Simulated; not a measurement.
Task: These are the eigenvalues of the occupied orbitals of an atom or ion with whole-number occupations (hartree). Method: Dirac Kohn-Sham, relativistic LDA (MacDonald-Vosko exchange, VWN5 correlation), spin-unpolarised, spherical densities, finite nucleus; Fermi nuclear charge, rms radius of each element as measured or else 0.836 A^(1/3) + 0.57 fm; computed with a radial shooting solver on a logarithmic mesh with Libxc functionals.

| orbital | eigenvalue |
|---|---|
| 1s1/2 | -5311.479 |
| 2s1/2 | -1131.299 |
| 2p1/2 | -1100.198 |
| 2p3/2 | -888.8389 |
| 3s1/2 | -385.7819 |
| 3p1/2 | -371.7339 |
| 3p3/2 | -320.4303 |
| 3d3/2 | -299.0573 |
| 3d5/2 | -289.0175 |
| 4s1/2 | -181.3112 |
| 4p1/2 | -174.9535 |
| 4p3/2 | -157.6575 |
| 4d3/2 | -148.1544 |

Which element is it, and in what charge state? The configuration may be excited. Open shells, if any, fill j = l - 1/2 first.

Result: Z = 100, fermium, charge +61: Fm61+ in [Kr] 4d3. The list shows which subshells hold electrons but not how many an open one holds; the 1s level, -5311.5 hartree, gives Z - s = 103.1 by -(Z - s)^2/2, which with screening and relativity narrows Z to a few neighbours, and the depths of the outer levels then fix element, charge and occupations together.

Run time: the calculation behind this needed 0.09 s of wall time on one thread (processor not recorded).
